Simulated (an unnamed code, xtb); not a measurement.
One start relaxed at several levels (xtb for GFN2-xTB, else the unnamed code in def2-TZVP; the unnamed code runs unrestricted): [GeF4]+, start shape: square planar.

```xyz
5

Ge     0.0000     0.0000     0.0000
F     -0.0954     1.3296    -1.2204
F     -1.7162     0.3114     0.4734
F      0.0954    -1.3296     1.2204
F      1.7162    -0.3114    -0.4734
```
Charge +1, spin multiplicity 2.

The start has about D4h symmetry, which a relaxation tends to keep; saddle points are then followed down their imaginary modes, and whether a run stops on one can hang on numerical noise. Bonds are judged by distance (1.2 times the sum of covalent radii, 1.32 for bridging hydrogen, 1.5 where pieces are held stiffly; atoms across a flat four-ring of two O, N, S or halogen bridges, and doubly bridged s-block atoms, are not joined).

The multiplicity alone is fixed; the levels may sit in different spatial states.

```
level                 first stationary point  lowering from it (kcal/mol)          final structure  point group  F–Ge bonds (Å)  lowest mode (cm⁻¹)  rough cost (core-s, shared machine)
----------  --------------------------------  ---------------------------  -----------------------  -----------  --------------  ------------------  -----------------------------------
GFN2-xTB    saddle of order 2, 95i, 95i cm⁻¹                         11.0  same bonds, tetrahedral           Td           1.708                  57                                    -
PBE-D3(BJ)     first-order saddle, 108i cm⁻¹                         15.5  same bonds, tetrahedral          D2d           1.732                 110                                  400
```

GFN2-xTB: This xTB method has no spin polarisation; the multiplicity only sets the occupations.
PBE-D3(BJ): At the end point <S²> = 0.75.
